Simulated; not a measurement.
Reaction (cleavage of the Al–Zn bond): `[OH][AlH][Zn][F]` + `N[SiH3]` → `[OH][AlH][NH][SiH3]` + `[F][ZnH]`

Computed with an electronic-structure code on PBE0-D4/def2-TZVP structures; ΔE is electronic, products minus reactants. CCSD(T)/CBS is the MP2 limit (def2-TZVPP, def2-QZVPP) plus CCSD(T) − MP2 in def2-TZVPP, frozen cores. This one scheme is used for every species. Functionals use def2-TZVPP. Scalar relativity is left out up to krypton. Each species was taken in one conformer, which may not be the lowest.

`[OH][AlH][Zn][F]`:

```xyz
6

O     0.705    0.807   -1.378
Al   -0.101   -0.406   -0.506
Zn   -0.348    0.095    1.874
F    -0.531    0.451    3.599
H     0.879    0.759   -2.318
H    -0.604   -1.706   -1.271
```

`N[SiH3]`:

Cartesian coordinates in Å:
```
N -1.063 -0.058 0.061
Si 0.639 0.128 -0.099
H -1.502 0.114 0.952
H -1.531 -0.806 -0.426
H 1.011 1.443 0.483
H 1.476 -0.909 0.576
H 0.969 0.088 -1.547
```

`[OH][AlH][NH][SiH3]`:

Cartesian coordinates in Å:
```
O 0.352 1.347 -1.758
Al -0.974 0.674 -0.948
N -0.626 -0.367 0.447
Si 0.877 -0.837 1.157
H 0.273 1.920 -2.518
H -2.466 0.942 -1.389
H -1.441 -0.752 0.907
H 1.970 -0.202 0.381
H 1.060 -2.317 1.139
H 0.976 -0.408 2.581
```

`[F][ZnH]`:

Cartesian coordinates in Å:
```
F 1.427 -0.860 -0.091
Zn -0.069 0.042 0.004
H -1.358 0.818 0.086
```

```csv
level,ΔE (kJ/mol)
BLYP-D4,-57.4
PBE0-D4,-52.9
revPBE,-40.6
BLYP,-48.3
PBE0,-49.1
r2SCAN0,-62.4
RPA@PBE/def2-TZVPP,-70.5
CCSD(T)/def2-TZVPP,-68.5
```

**Question.** What does CCSD(T)/CBS give? (An estimate is asked.)

**Answer.** Computed: -61.4 kJ/mol. The listed levels differ from it by 4.0, 8.5, 20.8, 13.1, 12.3, -1.0, -9.1, -7.1 kJ/mol.

Largest T1 diagnostic among the species: 0.018.

From PBE to PBE0 (25 % exact exchange), in def2-TZVPP and without D4, ΔE moves by −5.2 kJ/mol. The D4 term adds −6.9 kJ/mol with B3LYP and −3.8 kJ/mol with PBE0; it sums over pairs of atoms, weighted by their polarisabilities, and B3LYP, whose exchange is more repulsive, gets the larger term.

B3LYP here is the variant with VWN-RPA as its local correlation; programs differ in this.

Wall times of runs on species here (3 to 10 atoms): BLYP-D4/def2-TZVPP single point (4 runs), 0.5 to 2.5 s each on 2 to 4 threads; PBE0-D4/def2-TZVPP single point (4 runs), 0.6 to 3.8 s each on 2 to 4 threads; MP2/def2-QZVPP single point, 20 s on 2 threads; CCSD(T)/def2-TZVPP single point (2 runs), 3.6 to 59 s each on 2 to 4 threads; CCSD(T)/def2-QZVPP single point, 49 s on 4 threads; PBE0-D4/def2-TZVP vibrational analysis (4 runs), 9.5 s to 2.1 min each on 2 to 4 threads. They ran on various AMD EPYC, Arm Neoverse and Intel Xeon processors. The hosts were shared, so the times are rough. The program was a development build.
